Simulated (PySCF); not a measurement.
Delta-SCF ions had no search for a lower state. Excitations are Tamm–Dancoff values on a coarser integration grid. The basis has no diffuse functions, so Rydberg states are missing or too high.

Cartesian coordinates (Å):
```xyz
16

O      3.1890     0.1819    -0.0517
C      1.8473     0.0933    -0.0653
C      1.1720    -1.1107    -0.2937
C     -0.2181    -1.1412    -0.2980
C     -0.9479     0.0253    -0.0751
C     -2.4455    -0.0135    -0.0269
F     -2.9856     1.1129    -0.5055
F     -2.9014    -0.1565     1.2256
F     -2.9404    -1.0330    -0.7373
C     -0.2715     1.2281     0.1489
C      1.1146     1.2664     0.1548
H      3.5719    -0.6868    -0.2152
H      1.7399    -2.0285    -0.4733
H     -0.7406    -2.0816    -0.4826
H     -0.8399     2.1458     0.3133
H      1.6564     2.1982     0.3246
```
Charge 0, spin multiplicity 1.

Problem. What brightest of the four lowest singlets (TDA), vertical ionisation energy (Delta-SCF), total energy, HOMO and HOMO–LUMO gap does PBE0-D3(BJ)/def2-TZVP // PBE0-D3(BJ)/def2-SVP (PySCF) give?

Solution. 
```yaml
brightest of the four lowest singlets (TDA): 7.18 eV
vertical ionisation energy (Delta-SCF): 8.91 eV
total_energy: -17527.44 eV
HOMO: -7.06 eV
HOMO–LUMO gap: 6.30 eV
```
